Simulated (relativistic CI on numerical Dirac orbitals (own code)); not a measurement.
# Electric-dipole transitions in Ts39+

Method of calculation: Dirac-Coulomb-Breit CI, separate exchange-only KLI orbitals for each configuration, a model potential for QED, unscaled Slater integrals (own radial code, finite nucleus).

CI space (outside the closed core [Kr] 4d10 4f14): 5s²5p⁶5d¹⁰, 5s²5p⁶5d⁹5f, 5s²5p⁶5d⁹6s, 5s²5p⁶5d⁹5g, 5s²5p⁵5d¹⁰5f, 5s²5p⁶5d⁹6p, 5s²5p⁵5d¹⁰5g, 5s5p⁶5d¹⁰5f, 5s²5p⁶5d⁹6d, 5s²5p⁵5d¹⁰6s, 5s5p⁶5d¹⁰5g, 5s²5p⁶5d⁹6f, 5s²5p⁶5d⁹7s, 5s²5p⁵5d¹⁰6p, 5s²5p⁶5d⁹7p, 5s²5p⁶5d⁹6g, 5p⁶5d¹⁰5f², 5p⁶5d⁹5f³, 5p⁶5d⁹5f²6s, 5p⁶5d⁹5f²5g, 5p⁵5d¹⁰5f³, 5p⁶5d⁹5f²6p, 5p⁵5d¹⁰5f²5g. Double excitations out of closed p, d and f shells are left out; levels of such configurations are missing from the list, as are those of other unlisted configurations, and high levels can miss mixing partners. These lack a partner that the ground configuration has and come out too high: 5s²5p⁶5d⁹6d, 5s²5p⁵5d¹⁰6s, 5s²5p⁶5d⁹6f, 5s²5p⁶5d⁹7s, 5s²5p⁵5d¹⁰6p.

| λ vac (nm) | Lower | Upper | A (s⁻¹) | E lower (eV) | E upper (eV) |
| --- | --- | --- | --- | --- | --- |
| 2.3632 | 5s²5p⁶5d⁹5f ³H°5 [20] | 5s²5p⁵5d¹⁰5f ³G4 [147] | 9.83e+12 | 287.474 | 812.123 |
| 2.3638 | 5s²5p⁶5d⁹5f ³H°4 [14] | 5s²5p⁵5d¹⁰5f ³G3 [128] | 1.03e+13 | 273.091 | 797.612 |
| 3.2052 | 5s²5p⁶5d¹⁰ ¹S0 [1] | 5s²5p⁶5d⁹6p ³D°1 [29] | 4.27e+12 | 0.000 | 386.823 |
| 3.9770 | 5s²5p⁶5d¹⁰ ¹S0 [1] | 5s²5p⁶5d⁹5f ¹P°1 [23] | 1.32e+13 | 0.000 | 311.750 |
| 4.7351 | 5s²5p⁶5d⁹5f ³D°2 [5] | 5s²5p⁶5d⁹5g ³G3 [48] | 1.17e+12 | 226.165 | 488.005 |
| 4.7802 | 5s²5p⁶5d⁹5f ³F°3 [6] | 5s²5p⁶5d⁹5g ³G3 [48] | 1.42e+12 | 228.633 | 488.005 |
| 4.7984 | 5s²5p⁶5d⁹5f ³F°3 [6] | 5s²5p⁶5d⁹5g ¹G4 [45] | 1.04e+12 | 228.633 | 487.019 |
| 4.8036 | 5s²5p⁶5d⁹5f ¹D°2 [9] | 5s²5p⁵5d¹⁰5f ¹F3 [52] | 1.63e+12 | 237.480 | 495.589 |
| 4.8512 | 5s²5p⁶5d⁹5f ³H°6 [8] | 5s²5p⁵5d¹⁰5f ³G5 [50] | 1.03e+12 | 236.325 | 491.901 |
| 4.8624 | 5s²5p⁶5d⁹5f ³G°4 [7] | 5s²5p⁶5d⁹5g ¹H5 [43] | 1.35e+12 | 229.107 | 484.094 |
| 4.8675 | 5s²5p⁶5d⁹5f ³H°4 [14] | 5s²5p⁶5d⁹5g ³I5 [60] | 1.78e+12 | 273.091 | 527.809 |
| 4.8738 | 5s²5p⁶5d⁹5f ³F°4 [10] | 5s²5p⁵5d¹⁰5f ³F4 [51] | 1.28e+12 | 240.902 | 495.292 |
| 4.8765 | 5s²5p⁶5d⁹5f ³H°5 [4] | 5s²5p⁶5d⁹5g ³I6 [40] | 1.74e+12 | 225.495 | 479.743 |
| 4.9396 | 5s²5p⁶5d⁹5f ³F°4 [10] | 5s²5p⁵5d¹⁰5f ³G5 [50] | 1.04e+12 | 240.902 | 491.901 |
| 5.0514 | 5s²5p⁶5d⁹5f ³H°5 [4] | 5s²5p⁵5d¹⁰5f ³G4 [36] | 1.22e+12 | 225.495 | 470.938 |
| 5.0706 | 5s²5p⁶5d⁹5f ³G°4 [22] | 5s²5p⁶5d⁹5g ³H5 [66] | 1.59e+12 | 290.738 | 535.253 |
| 5.0778 | 5s²5p⁶5d⁹5f ³H°6 [8] | 5s²5p⁶5d⁹5g ³I7 [41] | 1.61e+12 | 236.325 | 480.493 |
| 5.0860 | 5s²5p⁶5d⁹5f ³G°5 [11] | 5s²5p⁶5d⁹5g ³H6 [44] | 1.49e+12 | 242.587 | 486.363 |
| 5.0894 | 5s²5p⁶5d⁹5f ³H°5 [20] | 5s²5p⁶5d⁹5g ³I6 [63] | 1.64e+12 | 287.474 | 531.088 |
| 6.3787 | 5s²5p⁶5d⁹6s ³D3 [15] | 5s²5p⁶5d⁹6p ³F°4 [32] | 1.13e+12 | 274.134 | 468.506 |

Terms are leading LS components. Brackets give the number of a level in order of energy, since labels repeat. The list gives strong lines, with weight on those to low levels, without lines whose two gauges differ by over a factor of 2.5, among the lowest 177 of 4108 levels, so that lines to higher ones, which can be the strongest, are missing. Levels whose partners in the same complex of configurations lie outside the list can be far off, and so can their lines. Rates are taken at the computed energies, electric ones in the length gauge.

At this charge energies of transitions that change n are usually good to better than 1 %, and those within a shell (Δn = 0) to a few per cent.

LS names give the leading component of a level, which can be under half, so a name can repeat, a term be missing and a line seem to break the LS rules.

Cost: the calculation behind this took 6.3 s (wall time) on one thread of AMD EPYC 7R43 (Zen 3). The host was shared, so the time is rough.
